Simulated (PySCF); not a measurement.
Computed spin Hamiltonian

C₅H₁₀ClOSi (doublet state).
Geometry (GFN2-xTB, Å), atoms numbered from 1 in this order:
```
atom  x, y, z in Å
C1     2.7526   -0.4343   -0.3404
C2     1.5351   -0.9454   -0.3469
C3     0.3100   -0.1653   -0.6731
Cl4   -0.3502   -0.8115   -2.2134
C5    -0.7796   -0.2753    0.4018
C6    -0.2017    0.0918    1.7699
O7    -1.8498    0.5620    0.1494
Si8   -2.7093    0.9394   -1.1925
H9     2.9327    0.6054   -0.5586
H10    3.6176   -1.0329   -0.1132
H11    1.3685   -1.9933   -0.1378
H12    0.5385    0.8877   -0.8550
H13   -1.1370   -1.3183    0.4248
H14    0.5796   -0.6049    2.0587
H15    0.2095    1.0979    1.7369
H16   -0.9989    0.0680    2.5082
H17   -1.9600    1.8138   -2.0900
H18   -3.8665    1.5214   -0.5404
```

The hyperfine couplings belong to this conformer and change with its torsions.

As a line formula: `O([SiH2])[C@H](C)[C@@H](C=C)Cl` [radical].

Method used: UKS B3LYP, pcH-1 on C Cl H O Si, non-relativistic, mean-field spin-orbit, GIAO in PySCF 2.14.0. Isolated species at its GFN2-xTB geometry (one conformer only). Couplings are sensitive to structure, and on GFN2-xTB geometries they can be far from those on DFT ones, by a factor of two or more for some ions and for spin on atoms past the first row. The SCF solution wasn't tested for stability.

```
g1, g2, g3                      : 2.00158, 2.00210, 2.00399
g_iso                           : 2.00255
Form of g                       : rhombic: the two nearest values differ by 22 % of g3 − g1
⟨S²⟩                            : 0.7512 (exact 0.7500)
α and β electrons               : 40, 39
HOMO–LUMO gap, α and β orbitals : 4.34, 5.64 eV
```

Hyperfine couplings atom by atom, in 10⁻⁴ cm⁻¹; T1 to T3 are the principal values of the dipolar part (1 × 10⁻⁴ cm⁻¹ = 2.998 MHz):

| atom | isotope | a_iso | of which spin–orbit | T1 | T2 | T3 | Mulliken spin population |
| --- | --- | --- | --- | --- | --- | --- | --- |
| C1 | 13C | 0.0 | 0.0 | -0.1 | 0.0 | 0.1 | 0.00 |
| C2 | 13C | 0.5 | 0.0 | -0.1 | -0.1 | 0.2 | 0.00 |
| C3 | 13C | -0.2 | 0.0 | -0.2 | -0.1 | 0.3 | 0.00 |
| Cl4 | 35Cl | 6.1 | 0.0 | -1.5 | -1.4 | 2.9 | 0.01 |
| C5 | 13C | -0.3 | 0.0 | -0.4 | -0.1 | 0.5 | -0.01 |
| C6 | 13C | 1.5 | 0.0 | -0.2 | -0.2 | 0.3 | 0.00 |
| O7 | 17O | -3.0 | 0.0 | -11.3 | 5.5 | 5.8 | 0.06 |
| Si8 | 29Si | -188.1 | 0.3 | -52.7 | 26.3 | 26.4 | 0.85 |
| H9 | 1H | 0.0 | 0.0 | -0.1 | -0.1 | 0.2 | 0.00 |
| H10 | 1H | 0.0 | 0.0 | -0.1 | -0.1 | 0.2 | 0.00 |
| H11 | 1H | 0.0 | 0.0 | -0.2 | -0.2 | 0.4 | 0.00 |
| H12 | 1H | 0.0 | 0.0 | -0.5 | -0.4 | 1.0 | 0.00 |
| H13 | 1H | 2.6 | 0.0 | -0.8 | -0.6 | 1.4 | 0.01 |
| H14 | 1H | 0.2 | 0.0 | -0.2 | -0.2 | 0.5 | 0.00 |
| H15 | 1H | -0.1 | 0.0 | -0.4 | -0.3 | 0.7 | 0.00 |
| H16 | 1H | -0.1 | 0.0 | -0.4 | -0.3 | 0.7 | 0.00 |
| H17 | 1H | 28.7 | 0.0 | -2.8 | 0.0 | 2.8 | 0.04 |
| H18 | 1H | 31.2 | 0.0 | -2.8 | 0.1 | 2.7 | 0.04 |

The largest Mulliken spin populations are on Si8 (+0.85) and O7 (+0.06). Si8 is the only atom above +0.15. The angles at Si8 add up to 326.5°, so it is pyramidal.

Under fast tumbling the dipolar parts average out, and these isotropic splittings remain: 2 × 1H (H17/H18, I = 1/2, 3 lines) with 3.21 mT, 1 × 35Cl (Cl4, I = 3/2, 4 lines) with 0.65 mT and 1 × 1H (H13, I = 1/2, 2 lines) with 0.28 mT.

Nuclei that the bonding pattern makes equivalent are averaged, as if the motion that swaps them (rotation, inversion, ring flip) were fast.

Main isotope only: 35Cl (natural samples also hold 24 % 37Cl, magnetic too, which adds its own pattern).

The 17O coupling of O7 (-9.1 MHz) shows only in satellite lines or after enrichment, since that isotope makes up about 0.038 % of natural oxygen.

The 29Si coupling of Si8 (-564.0 MHz) shows only in satellite lines or after enrichment, since that isotope makes up about 4.7 % of natural silicon.

Cost: the PySCF run behind this (18 atoms in its input) took 2 min of wall time on one thread of Arm Neoverse V2, with a peak memory of 1.1 GiB. The host was shared with other jobs, which can slow a run.
